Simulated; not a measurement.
A set of 12 reactions (ligand exchange), with CCSD(T)/CBS values in kJ/mol:

```csv
reaction,ΔE
`[Cl][SnH2][Si](Cl)(Cl)Cl` + H₂Se → `Cl[Si](Cl)(Cl)[SeH]` + `[Cl][SnH3]`,-33.6
`[SbH2][TeH]` + `N[SiH](O)F` → `N[SiH](F)[O][SbH2]` + H₂Te,71.6
`C[S][Ge][Cl]` + `O[SiH3]` → `[SiH3][O][Ge][Cl]` + CH₃SH,-5.1
`[CH3][GeH2][CH2]Br` + CH₃NH₂ → `C[NH][GeH2][CH3]` + `CBr`,-13.6
`BC[SiH2]CF` + `[NH2][AlH2]` → `BC[SiH2][NH][AlH2]` + `CF`,-77.0
`C=N[SiH](N)Cl` + `N[SiH3]` → `N[SiH](Cl)N[SiH3]` + `C=N`,-31.7
`C[NH][GeH2][SiH3]` + `CNCF` → `CN([SiH3])CF` + `C[NH][GeH3]`,-25.8
`[OH][Au]` + CH₃SH → `C[S][Au]` + H₂O,-155.8
`CB(C)C` + `O=CO` → `CB(C)OC=O` + CH₄,-112.0
`OB[Si](F)(F)Cl` + `BCS` → `BCSBO` + `F[SiH](F)Cl`,-129.5
`C[N](C)[Hf]([F])([F])[F]` + H₂Se → `[F][Hf]([F])([F])[SeH]` + `CNC`,-26.4
`CC(F)(F)[SiH2]F` + NH₃ → `N[SiH2]F` + `CC(F)F`,-104.3
```

Program: an electronic-structure code. Geometries: PBE0-D4/def2-TZVP. ΔE: electronic, gas phase. CCSD(T)/CBS adds triple-zeta CCSD(T) − MP2 to the extrapolated MP2 energy (def2 sets, frozen cores). This one scheme is used for every species. Functionals use def2-TZVPP. B3LYP here is the variant with VWN-RPA as its local correlation; programs differ in this. def2 core potentials past Kr. For Au, Br, Ge, Hf, Sb, Se, Sn, Te outer-core shells are correlated without core-valence functions, which leaves a few kJ/mol of doubt a bond. Scalar relativity is left out up to krypton. Each species was taken in one conformer, which may not be the lowest. Close contacts that the SMILES don't draw, and that count in the energies: S···B 2.14 Å in `BCSBO`.

Question: Give the mean, mean absolute and largest difference (level minus CCSD(T)/CBS, kJ/mol) for: PBE0-D4, B3LYP-D4, PBE0, B3LYP, HF/def2-TZVPP, MP2/def2-TZVPP, SCS-MP2/def2-TZVPP, CCSD/def2-TZVPP, HF/def2-QZVPP, MP2/def2-QZVPP, SCS-MP2/def2-QZVPP, HF/CBS(def2), MP2/CBS(def2), CCSD/CBS(def2). (Estimate.)

Answer: Computed: 
| level | mean | mean absolute | largest |
| --- | --- | --- | --- |
| PBE0-D4 | 3.7 | 4.7 | 11.8 |
| B3LYP-D4 | 2.4 | 4.3 | 11.1 |
| PBE0 | 4.2 | 5.9 | 13.0 |
| B3LYP | 3.5 | 5.6 | 17.0 |
| HF/def2-TZVPP | -3.3 | 13.4 | 38.4 |
| MP2/def2-TZVPP | -3.8 | 5.0 | -15.5 |
| SCS-MP2/def2-TZVPP | -3.3 | 5.0 | -9.2 |
| CCSD/def2-TZVPP | -0.9 | 4.4 | 8.8 |
| HF/def2-QZVPP | -4.0 | 14.2 | 38.4 |
| MP2/def2-QZVPP | -3.5 | 5.1 | -15.3 |
| SCS-MP2/def2-QZVPP | -3.0 | 3.7 | -9.4 |
| HF/CBS(def2) | -4.1 | 14.4 | 38.4 |
| MP2/CBS(def2) | -2.9 | 5.6 | -16.3 |
| CCSD/CBS(def2) | 0.0 | 1.9 | 9.2 |

The largest T1 diagnostic in the set is 0.030, for `[OH][Au]` (customary mark 0.02).

CCSD(T)/CBS is a level of theory with its own doubt, and the functionals carry their triple-zeta basis error, so these figures describe this set and don't rank the functionals.

Wall times of runs on species here (3 to 14 atoms): PBE0-D4/def2-TZVPP single point (46 runs), 0.2 to 7.5 s each on 2 to 4 threads, plus one NVIDIA H100 GPU for 2 of the runs; CCSD(T)/def2-QZVPP single point (14 runs), 1.4 s to 8 min each on 2 to 4 threads, plus one NVIDIA H100 GPU for 3 of the runs; PBE0-D4/def2-TZVP relaxation (46 runs), 0.8 to 99 s each on 2 to 4 threads, plus one NVIDIA H100 GPU for 3 of the runs; PBE0-D4/def2-TZVP vibrational analysis (38 runs), 0.8 s to 3.7 min each on 2 to 4 threads, plus one NVIDIA H100 GPU for one of the runs. They ran on various AMD EPYC, Arm Neoverse and Intel Xeon processors (where recorded). Some hosts and some GPUs were shared, so the times are rough. The program was a development build.
